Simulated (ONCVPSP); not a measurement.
**actinium: one change to an ONCV potential, before and after**

* Element: actinium (Ac)
* Generator: ONCVPSP 4.0.1
* Type: optimised norm-conserving Vanderbilt (ONCV)
* Functional: LDA (Perdew-Wang 92)
* Relativity: fully relativistic
* Frozen core: [Xe] 4f14 5d10
* Valence charge: 11
* Reference configuration: 6s2 6p6 6d1 7s1.75 7p0.25
* Partial waves: 6s+7s: rc 3.00 bohr, ncon 3, nbas 6, qcut 5.1 1/bohr, 2 projectors; 6p+7p: rc 3.35 bohr, ncon 3, nbas 6, qcut 5 1/bohr, 3 projectors, debl 0.8 Ha; 6d: rc 3.70 bohr, ncon 4, nbas 9, qcut 3.6 1/bohr, 3 projectors, debl 2.5 Ha; f scattering state at 0.46 Ha: rc 3.80 bohr, ncon 4, nbas 7, qcut 2.6 1/bohr, 2 projectors, debl 3.9 Ha
* Local potential: polynomial inside 2.05 bohr (lpopt 5, dvloc0 0 Ha)
* Core correction: polynomial model core, fcfact 0.65

Open shells are filled in proportion to 2j + 1.

In the f channel the program set the typed energies aside and used -0.006, 3.894 Ha (j = l + 1/2; the other j can differ).

Change: s: qcut 4.2; p: qcut 4.1; d: qcut 2.9; f: qcut 2.1.

Cutoffs: the cutoffs (Ha) at which the residual kinetic energy of the hardest occupied pseudo-wave falls to 1 and 0.1 mHa per electron; they do not see the model core or the augmentation charge, which bear on the density cutoff. Errors are all-electron minus pseudo energies relative to the spin-unpolarised reference configuration.

Task: What does the change do?

Result: The potential gets softer (6.4 Ha and 8.4 Ha → 5.0 Ha and 6.7 Ha); of the 4 tests that both files solve, the error grows in 3 and shrinks in 0 by more than 15 % and 0.3 meV (median size 2.2 → 3.4 meV); the range in which the d5/2 phases agree narrows (upper end at the end of the scan → 3.2); the range in which the d3/2 phases agree narrows (upper end at the end of the scan → 0.7); neither file shows a bound ghost.

```tsv
quantity	base	changed
cutoff, loose	6.4 Ha	5.0 Ha
cutoff, tight	8.4 Ha	6.7 Ha
loose cutoff by channel	s 6.4 Ha, p 5.1 Ha, d 3.9 Ha	s 4.9 Ha, p 5.0 Ha, d 3.5 Ha
bound ghosts	none	none
GHOST(+) flags under 300 eV	s at 48.5 eV, p3/2 at 130.1 eV	s at 41.0 eV, d5/2 at 156.2 eV, d3/2 at 194.0 eV
error for 6s2 6p6 6d1 7s2 7p0, meV [ΔE -0.70 eV]	0.0	-0.1
error for 6s2 6p6 6d1 7s1 7p0, meV [ΔE 5.75 eV]	-0.7	-1.0
error for 6s2 6p6 6d1 7s0 7p0, meV [ΔE 17.26 eV]	-5.9	-9.5
error for 6s2 6p6 6d1 7s0 7p1, meV [ΔE 9.33 eV]	-3.6	-5.8
s: phases at 3.04 bohr within 0.05 rad from the reference energy up to (Ha; the scan ends near 5)	1.6	1.3
p3/2: phases at 3.41 bohr within 0.05 rad from the reference energy up to (Ha; the scan ends near 5)	2.8	2.7
p1/2: phases at 3.41 bohr within 0.05 rad from the reference energy up to (Ha; the scan ends near 5)	2.5	2.4
d5/2: phases at 3.75 bohr within 0.05 rad from the reference energy up to (Ha; the scan ends near 5)	to the end of the scan	3.2
d3/2: phases at 3.75 bohr within 0.05 rad from the reference energy up to (Ha; the scan ends near 5)	to the end of the scan	0.7
f7/2: phases at 3.87 bohr within 0.05 rad from the reference energy up to (Ha; the scan ends near 5)	0.1	0.1
f5/2: phases at 3.87 bohr within 0.05 rad from the reference energy up to (Ha; the scan ends near 5)	0.1	0.1
rms error of d²Exc/dni dnj with the model core, mHa	1.35	1.32
```

Changed file: The cutoffs count occupied waves only; projector 1 of the f channel, the hardest unoccupied one, needs 15 Ha at the loose tolerance.

Time and hardware: of two timed runs behind this, the shorter needed 15 s of wall time and the longer 18 s, on one thread (processor not recorded).
